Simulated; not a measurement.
Reactions of disilane, H6Si2.

Isolated molecules relaxed with PBE0-D4/def2-TZVP; ΔE leaves out vibrations. CBS: MP2 limit from def2 TZ/QZ plus the TZ coupled-cluster correction, frozen cores. This one scheme is used for every species. Open shells (•) are unrestricted, without spin–orbit coupling. Elements past krypton have def2 core potentials. For Sb, Te outer-core shells are correlated without core-valence functions, which leaves a few kJ/mol of doubt a bond. One conformer a species, not always the lowest.

Task: Order these by ΔE at CCSD(T)/CBS, lowest first. (Best estimate.)
A. disilane + `[CH3]`• → `[SiH2][SiH3]`• + CH₄
B. disilane + `COB(O)F` → `COB(F)O[SiH3]` + SiH₄
C. disilane + `ClC[TeH]` → `[SiH3][Te]CCl` + SiH₄
D. disilane + `[OH]`• → `[SiH2][SiH3]`• + H₂O
E. disilane + `[CH3][SbH2]` → `[CH3][SbH][SiH3]` + SiH₄
F. disilane + `[SiH3]C1=CN1` → `[SiH3]C1=CN1[SiH3]` + SiH₄

Result: D (-135.9 kJ/mol), B (-87.8 kJ/mol), A (-78.7 kJ/mol), C (-58.6 kJ/mol), E (-34.6 kJ/mol), F (-23.9 kJ/mol).

Largest T1 diagnostic: 0.015, for `[SiH2][SiH3]`•.

Wall times of runs on species here (2 to 12 atoms): PBE0-D4/def2-TZVP relaxation (15 runs), 0.8 to 52 s each; PBE0-D4/def2-TZVP vibrational analysis (14 runs), 0.8 s to 3.4 min each. They ran on 2 to 4 threads of various AMD EPYC and Arm Neoverse processors (where recorded). Some hosts were shared, and the program was a development build.
